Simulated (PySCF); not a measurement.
# Electron correlation in Rn (radon, neutral)

[Rn], closed-shell 1S. All numbers are calculated (PySCF 2.14, a scalar-relativistic core potential, in aug-cc-pVTZ-PP with one added diffuse shell each of d, f type with ECP60MDF (6s5p5d3f, 67 functions)). Frozen: 5s2 5p6 5d10; 8 electrons correlated.

MP2 pair energies summed by pair of shells (mhartree):

| pair | energy | share (%) |
| --- | --- | --- |
| 6p-6p | -95.43 | 73.2 |
| 6s-6p | -29.85 | 22.9 |
| 6s-6s | -5.02 | 3.9 |

Total MP2 correlation energy: -130.30 mhartree.

Same-spin part -32.02 and opposite-spin part -98.28 mhartree; SCS-MP2 scales them by 1/3 and 6/5 to -128.61 mhartree.
